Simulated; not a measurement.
Cf I, 98 electrons, occupied as [Rn] 5f10 7s2.

All-electron calculation, scalar-relativistic Kohn-Sham, MS2 meta-GGA, spin-polarised, spherical densities, finite nucleus; open shells are filled with parallel spins first (spin-orbit coupling, left out, can overturn this in heavy ions); meta-GGA in the generalised Kohn-Sham scheme; Fermi nuclear charge, rms radius 5.84 fm (estimated from 0.836 A^(1/3) + 0.57 fm). Program: a radial shooting solver on a logarithmic mesh with Libxc functionals.

Energy parts (eV):
part                       energy
total                  -895595.53
kinetic                1082699.06
electron-nucleus      -2294368.18
Hartree                 330436.94
exchange-correlation    -14363.35

Orbitals (lengths in bohr, moments of r in powers of bohr; <r^-3> diverges for s and p1/2):
| orbital | occ. | eigenvalue (eV) | <r^-3> |
|---|---|---|---|
| 1s down | 1 | -135562.5 | - |
| 1s up | 1 | -135562.5 | - |
| 2s up | 1 | -25995.43 | - |
| 2s down | 1 | -25995.41 | - |
| 2p up | 3 | -21079.89 | 62450 |
| 2p down | 3 | -21079.87 | 62450 |
| 3s up | 1 | -6699.719 | - |
| 3s down | 1 | -6699.354 | - |
| 3p up | 3 | -5353.065 | 15530 |
| 3p down | 3 | -5352.619 | 15530 |
| 3d up | 5 | -4295.377 | 1621 |
| 3d down | 5 | -4294.982 | 1621 |
| 4s up | 1 | -1771.989 | - |
| 4s down | 1 | -1771.733 | - |
| 4p up | 3 | -1332.639 | 4220 |
| 4p down | 3 | -1332.418 | 4219 |
| 4d up | 5 | -928.7599 | 407.1 |
| 4d down | 5 | -928.4486 | 407.0 |
| 4f up | 7 | -516.1449 | 93.29 |
| 4f down | 7 | -515.6051 | 93.29 |
| 5s up | 1 | -402.9991 | - |
| 5s down | 1 | -401.4094 | - |
| 5p up | 3 | -264.1745 | 1057 |
| 5p down | 3 | -262.1701 | 1062 |
| 5d up | 5 | -127.9395 | 85.42 |
| 5d down | 5 | -125.5735 | 85.87 |
| 6s up | 1 | -56.8645 | - |
| 6s down | 1 | -54.8162 | - |
| 6p up | 3 | -24.8867 | 156.4 |
| 6p down | 3 | -23.4065 | 150.7 |
| 5f up | 7 | -5.0639 | 9.668 |
| 7s up | 1 | -4.0899 | - |
| 7s down | 1 | -3.9302 | - |
| 5f down | 3 | -2.8202 | 9.381 |

The highest occupied level is 5f down at -2.820 eV. Spin moment in Bohr magnetons: 4.

Cost: the run behind this took 0.26 s (wall time) on one thread (processor not recorded).
